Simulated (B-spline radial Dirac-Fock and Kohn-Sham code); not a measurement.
In the model described below, an N7 (4f7/2) vacancy in Bk⁴⁺ in the configuration 1s2 2s2 2p6 3s2 3p6 3d10 4s2 4p6 4d10 4f14 5s2 5p6 5d10 5f7 6s2 6p6, inside a Watson sphere of charge -4 and radius 2.2 Å (a model of the Madelung potential; inside it an electron's potential energy is raised by 26.2 eV), lives for 1.1 fs, which corresponds to a natural width of 0.603 eV. Out of 1000 such holes, about 0.30 decay by emitting a photon and the rest by ordinary Auger emission. The strongest X-ray line is N7-O5 at 376.5 eV, with 100 % of the radiative rate. The strongest electron group is N7-O3O5 near 78 eV, with 21 % of the non-radiative rate.

Method: independent-particle radiative and Coulomb Auger rates from relativistic LDA hole-state orbitals, with Dirac-Fock energies. Computed with a radial atomic solver.
